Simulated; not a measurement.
`BC[SiH2]BO` + `O[SiH3]` → `BCO[SiH3]` + `OB[SiH3]`  (substitution at a C–Si bond)

Computed with an electronic-structure code on PBE0-D4/def2-TZVP structures; ΔE is electronic, products minus reactants. CCSD(T)/CBS adds triple-zeta CCSD(T) − MP2 to the extrapolated MP2 energy (def2 sets, frozen cores). DFT in def2-TZVPP. One conformer a species, not always the lowest.

(1) Is it downhill or uphill in electronic energy at CCSD(T)/CBS, and by how much? (An estimate is asked.)

(2) What do these levels give: r2SCAN-D4, ωB97X-V, B2PLYP, PBE, PBE0, HF/def2-TZVPP, MP2/def2-TZVPP, SCS-MP2/def2-TZVPP, CCSD/def2-TZVPP, HF/CBS(def2), MP2/CBS(def2), CCSD/CBS(def2)? (An estimate is asked.)

Largest T1 diagnostic among the species: 0.014.

Results:

(1) The program gave: Uphill: ΔE = +117.2 kJ/mol.

(2) Computed: r2SCAN-D4 117.3, ωB97X-V 105.3, B2PLYP 107.5, PBE 113.9, PBE0 114.6, HF/def2-TZVPP 84.5, MP2/def2-TZVPP 123.1, SCS-MP2/def2-TZVPP 111.2, CCSD/def2-TZVPP 109.1, HF/CBS(def2) 84.5, MP2/CBS(def2) 127.2, CCSD/CBS(def2) 113.2 kJ/mol.

The D4 term adds +3.7 kJ/mol with B3LYP and +2.0 kJ/mol with PBE0; it sums over pairs of atoms, weighted by their polarisabilities, and B3LYP, whose exchange is more repulsive, gets the larger term. In def2-TZVPP, CCSD(T) changes the Hartree–Fock value by +28.6 kJ/mol (the triples alone add +4.0 kJ/mol) and MP2 changes it by +38.6 kJ/mol.

B3LYP here is the variant with VWN-RPA as its local correlation; programs differ in this.

Wall times of runs on species here (6 to 13 atoms): PBE0-D4/def2-TZVPP single point (4 runs), 1 to 3.1 s each; wB97X-V/def2-TZVPP single point (4 runs), 3 to 8.5 s each; PBE0-D4/def2-TZVP relaxation (4 runs), 6 to 47 s each; CCSD(T)/def2-TZVPP single point (4 runs), 5.5 s to 3.7 min each. They ran on 2 to 4 threads of various Arm Neoverse and Intel Xeon processors (where recorded). Some hosts were shared with other jobs. The program was a development build.
